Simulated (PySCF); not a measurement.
P (SMILES [P+]), charge +1, triplet.

PySCF was given this input:
```python
from pyscf import gto, scf, dft

mol = gto.M(
    atom='''
P     0.00000000    0.00000000    0.00000000
''',
    basis='aug-cc-pvdz',
    charge=1,
    spin=2,
    verbose=4,
)

mf = dft.UKS(mol)
mf.xc = 'b3lyp'
mf.kernel()
```

### Question
What does this run give for the number of basis functions, total energy, HOMO energy, <S^2>?

### Answer

| Item | Value |
|---|---|
| number of basis functions | 27 |
| total energy | -340.895705 Ha |
| HOMO energy | -15.95 eV |
| <S^2> | 2.003 |

These values belong to the state on which the SCF converged, which isn't shown to be the lowest.
